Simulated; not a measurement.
Species: Rn III. Configuration: [Xe] 4f14 5d10 6s1 6p5 (not the ground configuration). All-electron calculation, Dirac Kohn-Sham, PBE, spin-unpolarised, spherical densities, point nucleus; open shells fill j = l - 1/2 first. Program: a radial shooting solver on a logarithmic mesh with Libxc functionals.

Normalised radial functions P(r) = r R(r) (large component), r in bohr:

```
   r/bohr * 6p3/2 (the largest magnitude, 0.762, reaches the edge; | marks zero)
 0.003046                             *
 0.004095                             *
 0.005549                             |*
 0.007461                             |*
  0.01011                             | *
  0.01359                             | *
  0.01828                             |  *
  0.02477                             |   *
   0.0333                             |    *
  0.04514                             |   *
  0.06068                             |*
  0.08224                          *  |
   0.1106                       *     |
   0.1487                        *    |
   0.2015                             |*
   0.2709                             |       *
   0.3671                             |      *
   0.4936                         *   |
   0.6689               *             |
   0.8994                    *        |
    1.209                             |       *
    1.639                             |                       *
    2.203                             |                          *
    2.986                             |                  *
    4.015                             |       *
    5.441                             | *
    7.315                             *
```

6p3/2: eigenvalue -24.331 eV, 4 radial nodes at r = 0.0677, 0.191, 0.448, 1.06 bohr, <r> = 2.30 bohr, 90 % of the charge inside 3.32 bohr.

The run behind this needed 0.25 s (wall time) on one thread (processor not recorded).
